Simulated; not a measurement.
At44+, 41 electrons, occupied as [Kr] 4d5. Calculated with a radial shooting solver on a logarithmic mesh with Libxc functionals: non-relativistic Kohn-Sham, LB94 model potential, spin-polarised, spherical densities, point nucleus; open shells are filled with parallel spins first (spin-orbit coupling, left out, can overturn this in heavy ions); relativity is left out, which matters for an element this heavy.

Radial electron density D(r) = 4 pi r^2 rho(r):

| r (bohr) | D(r) (e/bohr) | spin D(r) |
|---|---|---|
| 0.0005925 | 1.765 | -0.0000124 |
| 0.0007532 | 2.776 | -0.0000194 |
| 0.0009576 | 4.333 | -0.0000304 |
| 0.001217 | 6.700 | -0.0000469 |
| 0.001547 | 10.24 | -0.0000717 |
| 0.001967 | 15.41 | -0.000108 |
| 0.002501 | 22.74 | -0.000159 |
| 0.003179 | 32.76 | -0.000228 |
| 0.004042 | 45.75 | -0.000313 |
| 0.005138 | 61.46 | -0.000403 |
| 0.006531 | 78.64 | -0.000443 |
| 0.008303 | 94.75 | -0.000244 |
| 0.01056 | 106.3 | 0.000844 |
| 0.01342 | 110.2 | 0.00504 |
| 0.01706 | 106.9 | 0.0196 |
| 0.02169 | 102.1 | 0.0665 |
| 0.02779 | 106.3 | 0.214 |
| 0.03533 | 124.7 | 0.599 |
| 0.04491 | 147.5 | 1.50 |
| 0.05709 | 154.4 | 3.22 |
| 0.07258 | 139.2 | 5.67 |
| 0.09226 | 126.3 | 7.55 |
| 0.1173 | 135.8 | 6.48 |
| 0.1491 | 137.3 | 2.10 |
| 0.1895 | 97.91 | 0.214 |
| 0.241 | 57.79 | 7.45 |
| 0.3063 | 54.49 | 17.5 |
| 0.3894 | 48.10 | 16.7 |
| 0.495 | 21.31 | 7.46 |
| 0.6293 | 3.925 | 1.44 |
| 0.8 | 0.2543 | 0.102 |
| 1.017 | 0.004621 | 0.00212 |

D(r) has 4 maxima, at r = 0.0133, 0.0540, 0.135, 0.329 bohr, and minima at 0.0228, 0.0930, 0.274 bohr, inside which lie 1.91, 11.44, 29.48 electrons.

Time and hardware: the run behind this took 0.23 s of wall time on one thread (processor not recorded).
